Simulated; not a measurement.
The program was given this input:
Input:
```yaml
crystal:
  periodic: [false, false, false]
  atoms:
    - {symbol: S, position_ang: [0.00815214, -0.00667796, 0.11475350]}
    - {symbol: H, position_ang: [-0.52580220, 1.06636048, -0.51777110]}
    - {symbol: H, position_ang: [1.09132467, -0.05802782, -0.69808507]}
    - {symbol: H, position_ang: [-0.69595671, -0.90148537, -0.62019990]}
basis:
  gaussian:
    orbitals: aug-cc-pVDZ
hamiltonian:
  xc: b3lyp
total_charge: 1
```

Problem. Give the total energy at the level B3LYP/aug-cc-pVDZ.

Solution. -399.6898 Eh

Problem. What number of basis functions does B3LYP/aug-cc-pVDZ give?

Solution. 54
